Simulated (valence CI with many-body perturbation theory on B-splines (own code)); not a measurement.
## Forbidden lines of Mc XLIII

Computed by valence CI with perturbative core correlation (CI+MBPT): five valence electrons over a frozen Dirac-Fock core [Xe] 4f14, a basis of 7 s, 7 p, 8 d, 6 f, 4 g, 1 h functions for each j, with the one-electron correlation potential Σ1, the two-electron term Σ2, the three-electron term Σ3, Breit, model QED; selected CI, second order for the rest (own B-spline code, finite nucleus).

The last digits are not significant, and no measured levels were compared; by estimate large intervals hold to a few tenths of a per cent, small ones and those within an open d or f shell to about a per cent. The list stops below the first excitations out of the core. Only levels of the ground parity were solved; by the run's estimate the other parity begins above the list, which can be wrong where configurations are misplaced. The start configuration was taken from a lighter ion of the sequence.

Lines 1 to 50 of 86 in falling wavelength, among levels below 139.54 eV, chosen from the decays that carry over 1 % of a level's rate. Wavelengths and rates use the calculated energies. Electric multipoles are in the length gauge, E1 and E2 with the static RPA response of the core. S is in atomic units (e²a₀⁴ for E2 and M2, e²a₀⁶ for E3), for M1 in squared Bohr magnetons. Weak lines are less certain than strong ones. Lines between different terms over intervals too small for the method are left out, as are lines whose strength nearly cancels. The highest levels of a list are the least certain.

Levels are named by their leading jj configuration (3d3/2^4 stands for four electrons in 3d with j = 3/2), which in mixed levels can hold well under half, so a name can repeat and another be missing. Letters in brackets count levels of one name in rising energy.

```csv
λ vac (Å),Upper,Lower,Type,A (s⁻¹),S (a.u.)
12420,(5d3/2^3 5d5/2^2) J=11/2,(5d3/2^3 5d5/2^2) J=7/2 [a],E2,5.22e-07,1.65e-03
4880,(5d3/2^3 5d5/2^2) J=9/2,(5d3/2^3 5d5/2^2) J=7/2 [a],M1,6.81e+01,2.93e+00
2654,(5d3/2^3 5d5/2^2) J=1/2,(5d3/2^3 5d5/2^2) J=3/2 [a],M1,8.76e+02,1.21e+00
1633,(5d3/2^3 5d5/2^2) J=5/2 [b],(5d3/2^3 5d5/2^2) J=5/2 [a],M1,1.22e+03,1.18e+00
1152,(5d3/2^3 5d5/2^2) J=3/2 [b],(5d3/2^3 5d5/2^2) J=3/2 [a],M1,9.37e+02,2.13e-01
349.2,(5d3/2^2 5d5/2^3) J=1/2 [a],(5d3/2^3 5d5/2^2) J=3/2 [b],M1,1.14e+05,3.61e-01
341.2,(5d3/2^2 5d5/2^3) J=3/2 [a],(5d3/2^3 5d5/2^2) J=3/2 [b],M1,5.84e+04,3.44e-01
339.1,(5d3/2^2 5d5/2^3) J=5/2 [b],(5d3/2^3 5d5/2^2) J=3/2 [b],M1,5.56e+04,4.82e-01
312.0,(5d3/2^2 5d5/2^3) J=5/2 [c],(5d3/2^3 5d5/2^2) J=3/2 [b],M1,3.04e+05,2.06e+00
305.6,(5d3/2^2 5d5/2^3) J=9/2 [a],(5d3/2^3 5d5/2^2) J=7/2 [b],M1,1.16e+05,1.23e+00
303.4,(5d3/2^2 5d5/2^3) J=7/2 [a],(5d3/2^3 5d5/2^2) J=5/2 [b],M1,2.00e+05,1.66e+00
303.3,(5d3/2^2 5d5/2^3) J=5/2 [a],(5d3/2^3 5d5/2^2) J=3/2 [a],M1,6.37e+04,3.95e-01
299.1,(5d3/2^2 5d5/2^3) J=5/2 [a],(5d3/2^3 5d5/2^2) J=7/2 [a],M1,1.25e+05,7.45e-01
298.1,(5d3/2^2 5d5/2^3) J=1/2 [a],(5d3/2^3 5d5/2^2) J=1/2,M1,3.75e+05,7.37e-01
296.2,(5d3/2^2 5d5/2^3) J=1/2 [b],(5d3/2^3 5d5/2^2) J=3/2 [b],M1,4.55e+04,8.76e-02
295.9,(5d3/2^3 5d5/2^2) J=5/2 [a],(5d3/2^4 5d5/2) J=5/2,M1,1.13e+06,6.51e+00
294.7,(5d3/2^2 5d5/2^3) J=7/2 [a],(5d3/2^3 5d5/2^2) J=9/2,M1,2.74e+05,2.08e+00
292.2,(5d3/2^2 5d5/2^3) J=3/2 [a],(5d3/2^3 5d5/2^2) J=1/2,M1,1.07e+05,3.95e-01
290.3,(5d3/2^2 5d5/2^3) J=11/2,(5d3/2^3 5d5/2^2) J=9/2,M1,1.21e+05,1.32e+00
289.8,(5d3/2^2 5d5/2^3) J=5/2 [b],(5d3/2^3 5d5/2^2) J=7/2 [b],M1,1.23e+05,6.67e-01
287.5,(5d3/2^2 5d5/2^3) J=9/2 [a],(5d3/2^3 5d5/2^2) J=9/2,M1,1.15e+04,1.01e-01
287.3,(5d3/2 5d5/2^4) J=5/2,(5d3/2^2 5d5/2^3) J=3/2 [a],M1,2.42e+05,1.28e+00
282.3,(5d3/2^2 5d5/2^3) J=3/2 [a],(5d3/2^3 5d5/2^2) J=5/2 [b],M1,3.34e+05,1.12e+00
280.9,(5d3/2^2 5d5/2^3) J=5/2 [b],(5d3/2^3 5d5/2^2) J=5/2 [b],M1,3.96e+05,1.95e+00
280.2,(5d3/2^2 5d5/2^3) J=11/2,(5d3/2^3 5d5/2^2) J=11/2,M1,7.04e+05,6.89e+00
277.9,(5d3/2^2 5d5/2^3) J=7/2 [a],(5d3/2^3 5d5/2^2) J=7/2 [a],M1,4.46e+05,2.84e+00
277.6,(5d3/2^2 5d5/2^3) J=9/2 [a],(5d3/2^3 5d5/2^2) J=11/2,M1,2.71e+05,2.15e+00
275.5,(5d3/2^2 5d5/2^3) J=9/2 [b],(5d3/2^3 5d5/2^2) J=7/2 [b],M1,1.15e+05,8.93e-01
273.8,(5d3/2^2 5d5/2^3) J=5/2 [a],(5d3/2^3 5d5/2^2) J=5/2 [a],M1,1.90e+06,8.67e+00
271.9,(5d3/2^2 5d5/2^3) J=7/2 [b],(5d3/2^3 5d5/2^2) J=7/2 [b],M1,1.35e+05,8.04e-01
271.5,(5d3/2^2 5d5/2^3) J=9/2 [a],(5d3/2^3 5d5/2^2) J=7/2 [a],M1,4.25e+05,3.15e+00
271.0,(5d3/2^3 5d5/2^2) J=7/2 [a],(5d3/2^4 5d5/2) J=5/2,M1,5.06e+05,2.98e+00
270.4,(5d3/2^2 5d5/2^3) J=3/2 [b],(5d3/2^3 5d5/2^2) J=1/2,M1,6.19e+04,1.81e-01
269.7,(5d3/2^2 5d5/2^3) J=5/2 [c],(5d3/2^3 5d5/2^2) J=7/2 [b],M1,3.96e+05,1.73e+00
268.3,(5d3/2 5d5/2^4) J=5/2,(5d3/2^2 5d5/2^3) J=7/2 [a],M1,4.82e+05,2.07e+00
268.0,(5d3/2^2 5d5/2^3) J=1/2 [a],(5d3/2^3 5d5/2^2) J=3/2 [a],M1,1.06e+06,1.51e+00
267.7,(5d3/2^3 5d5/2^2) J=3/2 [a],(5d3/2^4 5d5/2) J=5/2,M1,1.02e+06,2.91e+00
267.2,(5d3/2^2 5d5/2^3) J=13/2,(5d3/2^3 5d5/2^2) J=11/2,M1,1.62e+05,1.60e+00
264.1,(5d3/2^2 5d5/2^3) J=7/2 [b],(5d3/2^3 5d5/2^2) J=5/2 [b],M1,2.03e+04,1.11e-01
263.2,(5d3/2^2 5d5/2^3) J=3/2 [a],(5d3/2^3 5d5/2^2) J=3/2 [a],M1,9.46e+05,2.56e+00
262.0,(5d3/2^2 5d5/2^3) J=5/2 [c],(5d3/2^3 5d5/2^2) J=5/2 [b],M1,4.09e+04,1.64e-01
262.0,(5d3/2^2 5d5/2^3) J=5/2 [b],(5d3/2^3 5d5/2^2) J=3/2 [a],M1,1.60e+05,6.39e-01
261.9,(5d3/2^2 5d5/2^3) J=3/2 [b],(5d3/2^3 5d5/2^2) J=5/2 [b],M1,3.15e+05,8.39e-01
260.7,(5d3/2^2 5d5/2^3) J=9/2 [b],(5d3/2^3 5d5/2^2) J=9/2,M1,6.96e+05,4.57e+00
258.9,(5d3/2^2 5d5/2^3) J=5/2 [b],(5d3/2^3 5d5/2^2) J=7/2 [a],M1,3.76e+05,1.45e+00
258.6,(5d3/2^2 5d5/2^3) J=1/2 [b],(5d3/2^3 5d5/2^2) J=1/2,M1,4.80e+05,6.15e-01
257.5,(5d3/2^2 5d5/2^3) J=7/2 [b],(5d3/2^3 5d5/2^2) J=9/2,M1,2.19e+05,1.11e+00
256.8,(5d3/2^3 5d5/2^2) J=9/2,(5d3/2^4 5d5/2) J=5/2,E2,1.95e+03,1.94e-02
255.9,(5d3/2^2 5d5/2^3) J=7/2 [a],(5d3/2^3 5d5/2^2) J=5/2 [a],M1,3.04e+05,1.51e+00
255.5,(5d3/2^2 5d5/2^3) J=7/2 [c],(5d3/2^3 5d5/2^2) J=7/2 [b],M1,2.65e+05,1.31e+00
```

Timing: the calculation behind this took 4.8 min of wall time on one thread of AMD EPYC 7B13 (Zen 3). The host was shared with other jobs.
